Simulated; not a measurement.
Reactions of C$_{2}$H$_{6}$F$_{3}$HfN (`C[N](C)[Hf]([F])([F])[F]`).

Computed with an electronic-structure code on PBE0-D4/def2-TZVP structures; ΔE is electronic, products minus reactants. CCSD(T)/CBS is the MP2 limit (def2-TZVPP, def2-QZVPP) plus CCSD(T) − MP2 in def2-TZVPP, frozen cores. This one scheme is used for every species. Functionals use def2-TZVPP. Elements past krypton have def2 core potentials. For Br, Ga, Hf, K, Sn, Zr outer-core shells are correlated without core-valence functions, which leaves a few kJ/mol of doubt a bond. Scalar relativity is left out up to krypton. Each species was taken in one conformer, which may not be the lowest. Close contacts that the SMILES don't draw, and that count in the energies: H···Hf 2.70 Å in `C[S][Hf]([F])([F])[F]`.

```
                                                                                                             reaction  CCSD(T)/CBS(def2) (kcal/mol)
                                              `C[N](C)[Hf]([F])([F])[F]` + `CSC` → `C[S][Hf]([F])([F])[F]` + `CN(C)C`                             ?
`C[N](C)[Hf]([F])([F])[F]` + `[NH2][Hf]([NH2])([OH])[Cl]` → `[NH2][Hf]([F])([F])[F]` + `C[N](C)[Hf]([NH2])([OH])[Cl]`                          -0.3
                                      `C[N](C)[Hf]([F])([F])[F]` + `[Cl][K]` → `[F][Hf]([F])([F])[Cl]` + `C[N](C)[K]`                          36.6
                          `C[N](C)[Hf]([F])([F])[F]` + `OCC(F)(F)F` → `FC(F)(F)C[O][Hf]([F])([F])[F]` + dimethylamine                             ?
            `C[N](C)[Hf]([F])([F])[F]` + `[NH2][Ga]([NH2])[OH]` → `[OH][Hf]([F])([F])[F]` + `C[N](C)[Ga]([NH2])[NH2]`                             ?
                                `C[N](C)[Hf]([F])([F])[F]` + `[F][Sn][F]` → `[F][Hf]([F])([F])[F]` + `C[N](C)[Sn][F]`                         -12.6
                                    `C[N](C)[Hf]([F])([F])[F]` + acetylene → `C#[C][Hf]([F])([F])[F]` + dimethylamine                           9.2
          `C[N](C)[Hf]([F])([F])[F]` + `[F][Zr]([F])([F])[Br]` → `[F][Hf]([F])([F])[Br]` + `C[N](C)[Zr]([F])([F])[F]`                          -0.7
                                          `C[N](C)[Hf]([F])([F])[F]` + NH₃ → `[NH2][Hf]([F])([F])[F]` + dimethylamine                           1.7
                               `C[N](C)[Hf]([F])([F])[F]` + `O[SiH](O)S` → `[F][Hf]([F])([F])[SH]` + `CN(C)[SiH](O)O`                          -6.3
```

Fill in the missing values. (An estimate is asked.)

The program gave: `C[N](C)[Hf]([F])([F])[F]` + `CSC` → `C[S][Hf]([F])([F])[F]` + `CN(C)C`: -0.7 kcal/mol; `C[N](C)[Hf]([F])([F])[F]` + `OCC(F)(F)F` → `FC(F)(F)C[O][Hf]([F])([F])[F]` + dimethylamine: -15.9 kcal/mol; `C[N](C)[Hf]([F])([F])[F]` + `[NH2][Ga]([NH2])[OH]` → `[OH][Hf]([F])([F])[F]` + `C[N](C)[Ga]([NH2])[NH2]`: -9.4 kcal/mol.

Largest T1 diagnostic: 0.017, for `C[N](C)[Sn][F]`.

Wall times of runs on species here (2 to 16 atoms): PBE0-D4/def2-TZVPP single point (28 runs), 0.4 to 24 s each on 2 to 4 threads, plus one NVIDIA H100 GPU for 6 of the runs; CCSD(T)/def2-QZVPP single point (4 runs), 4.1 to 22 s each on 2 to 4 threads; MP2/def2-QZVPP single point (24 runs), 4.6 to 92 s each on 2 to 4 threads, plus one NVIDIA H100 GPU for 7 of the runs; PBE0-D4/def2-TZVP relaxation (28 runs), 2.4 to 92 s each on 2 to 4 threads, plus one NVIDIA H100 GPU for 7 of the runs; CCSD(T)/def2-TZVPP single point (28 runs), 1.1 s to 6.3 min each on 2 to 4 threads, plus one NVIDIA H100 GPU for 7 of the runs; PBE0-D4/def2-TZVP vibrational analysis (26 runs), 6 s to 4.1 min each on 2 to 4 threads, plus one NVIDIA H100 GPU for 5 of the runs. They ran on various AMD EPYC, Arm Neoverse and Intel Xeon processors (where recorded). Some hosts and some GPUs were shared, so the times are rough. The program was a development build.
